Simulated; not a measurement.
All-electron atom: Fl in [Rn] 5f14 6d10 7s2 7p2 (a chosen configuration; the ground configuration is not known). All-electron calculation, Dirac Kohn-Sham, LDA (Slater exchange, Perdew-Wang correlation), spin-unpolarised, spherical densities, point nucleus; open shells are shared between the two j in proportion to 2j + 1. Program: a radial shooting solver on a logarithmic mesh with Libxc functionals.

Radial electron density D(r) = 4 pi r^2 rho(r):

r (bohr),D(r) (e/bohr)
0.0009955,89.01
0.001178,102.8
0.001382,117.0
0.001635,132.9
0.001918,148.5
0.002269,164.9
0.002663,179.8
0.00315,193.6
0.003697,204.2
0.004373,211.4
0.005132,213.8
0.006071,211.3
0.007124,204.4
0.008428,194.0
0.00989,183.8
0.0117,176.1
0.01373,175.0
0.01611,182.0
0.01906,197.2
0.02237,214.7
0.02646,228.8
0.03105,231.3
0.03673,220.5
0.0431,203.8
0.05099,193.0
0.05983,199.4
0.07078,220.4
0.08306,236.2
0.09825,228.3
0.1153,198.6
0.1364,170.2
0.1601,168.2
0.1893,183.3
0.2222,182.0
0.2628,147.8
0.3084,105.0
0.3649,80.14
0.4282,78.01
0.5025,78.06
0.5944,67.49
0.6975,51.42
0.8251,36.86
0.9683,27.53
1.145,20.74
1.344,15.54
1.59,10.93
1.866,7.367
2.207,4.534
2.59,2.675
3.064,1.463
3.596,0.8136
4.254,0.4439
4.992,0.2468
5.905,0.1241
6.929,0.05666
8.197,0.02055
9.619,0.006256
11.38,0.001365
13.35,0.0002381

D(r) has 5 maxima, at r = 0.00513, 0.0296, 0.0864, 0.205, 0.468 bohr, and minima at 0.0130, 0.0522, 0.149, 0.402 bohr, inside which lie 2.29, 10.48, 30.24, 63.76 electrons.

The run behind this took 3.6 s of wall time on one thread (processor not recorded).
